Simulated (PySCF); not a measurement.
H4Al2F2, singlet, at a GFN2-xTB geometry (such geometries of metal compounds can be far from the true shape).

PySCF was given this input:
```python
from pyscf import gto, scf, dft, tdscf

mol = gto.Mole()
mol.atom = '''
    Al    1.401740   -0.005015   -0.012570
    Al   -1.401740    0.005015    0.012570
    F     0.004040    1.171536   -0.016914
    H     2.065590    0.012566    1.363771
    H     2.040658   -0.027258   -1.400593
    F    -0.004040   -1.171536    0.016914
    H    -2.040658    0.027258    1.400593
    H    -2.065590   -0.012566   -1.363771
'''
mol.basis = '6-31+g*'
mol.charge = 0
mol.spin = 0
mol.verbose = 4
mol.build()

mf = dft.RKS(mol)
mf.xc = 'b3lyp'
mf.kernel()
td = mf.TDA()
td.nstates = 5
td.kernel()
td.analyze()
```

**Question.** What dipole moment does B3LYP/6-31+G*, TDA in PySCF give?

**Answer.** 0.00 D

**Question.** Estimate the HOMO-LUMO gap that B3LYP/6-31+G*, TDA returns for this input.

**Answer.** 7.53 eV

**Question.** Predict the nuclear repulsion energy from B3LYP/6-31+G*, TDA.

**Answer.** 225.9127 Eh

**Question.** What is the computed HOMO energy (B3LYP/6-31+G*, TDA)?

**Answer.** -8.52 eV

**Question.** What lowest excitation energy found does B3LYP/6-31+G*, TDA give?

**Answer.** 6.56 eV

**Question.** Roughly what does it cost on one core?

**Answer.** around 40 core-seconds (rough).
